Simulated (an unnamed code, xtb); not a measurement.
One start, two levels: C3H9SeSi (intended: SMILES C[Si](C)(C)[Se]), reference geometry (rough xTB geometry).

```xyz
14

C     -1.7313    -0.3808     0.4138
Si     0.0216     0.3469     0.2305
C      0.3739     0.8234    -1.5818
C      1.3335    -0.8728     0.8837
Se     0.1310     2.2673     1.5019
H     -1.8690    -1.2314    -0.2471
H     -1.9108    -0.7139     1.4316
H     -2.4871     0.3601     0.1698
H      1.2609     1.4465    -1.6543
H      0.5337    -0.0604    -2.1928
H     -0.4569     1.3814    -2.0049
H      1.2104    -1.8506     0.4294
H      1.2536    -0.9922     1.9592
H      2.3367    -0.5232     0.6608
```
Charge 0, spin multiplicity 2.

With GFN2-xTB as run in xtb the first stationary point (minimum) lies 0.004 eV below the start; the intended bonds are there; point group C3v.

Problem. What does PBE0/def2-TZVP, unrestricted as run in the unnamed code give from the same start?

Solution. The same connectivity: the first stationary point (minimum) lies 0.060 eV below the start; the intended bonds are there; point group Cs.
Distances (Å): C1–Si2 1.871, C1–H6 1.095, C1–H7 1.093, C1–H8 1.092, Si2–C3 1.876, Si2–C4 1.871, Si2–Se5 2.292, C3–H9 1.092, C3–H10 1.095, C3–H11 1.092, C4–H12 1.095, C4–H13 1.093, C4–H14 1.092; angles (°): Si2–C1–H6 110.4, Si2–C1–H7 111.2, Si2–C1–H8 110.9, H6–C1–H7 107.9, H6–C1–H8 108.4, H7–C1–H8 108.0, C1–Si2–C3 110.9, C1–Si2–C4 110.2, C1–Si2–Se5 110.1, C3–Si2–C4 110.9, C3–Si2–Se5 104.7, C4–Si2–Se5 110.1, Si2–C3–H9 111.5, Si2–C3–H10 109.1 (the first ones only). GFN2-xTB: This xTB method has no spin polarisation; the multiplicity only sets the occupations.
PBE0: <S²> = 0.75. Bonds are judged by distance (1.2 times the sum of covalent radii, 1.32 for bridging hydrogen, 1.5 where pieces are held stiffly; atoms across a flat four-ring of two O, N, S or halogen bridges, and doubly bridged s-block atoms, are not joined).
